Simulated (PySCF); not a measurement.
# Radial density of At⁷⁰⁺ (astatine, charge +70)

UHF, [Ne] 3s2 3p3, high-spin 4S determinant. Calculation: PySCF 2.14, in an uncontracted even-tempered set (19 s from 23 bohr⁻², ratio 2.2; 14 p from 30 bohr⁻², ratio 2.2; 5 d from 110 bohr⁻², ratio 2.4; 4 f from 170 bohr⁻², ratio 2.4; 4 g from 250 bohr⁻², ratio 2.4); scalar relativity by spin-free X2C-1e.

```
r (bohr)  4πr²ρ (e/bohr)  4πr²(ρα − ρβ)
  0.0142           109.9         3.1565
  0.0239           102.4         7.8554
  0.0401           141.5         8.5971
  0.0675           98.68        -0.0087
   0.114           44.53        17.1570
   0.191           27.31        15.9771
   0.321          0.9774         0.6249
   0.540       0.0001511         0.0000
```

Densities and radii are taken from the X2C orbitals without a picture-change correction, which distorts them close to the nucleus.

Spin-orbit coupling, which splits the p, d and f shells strongly at this Z, is absent. Spin-orbit coupling is strong in this species (close to jj coupling), so the high-spin LS determinant is a model state, not a physical level.

**Question.** Where is the radial spin density 4πr²(ρα − ρβ) most negative, and why is it negative at all?

**Answer.** Around r = 0.0675 bohr, down to -0.0087 e/bohr: exchange with the open shell polarises the paired shells in an unrestricted calculation.
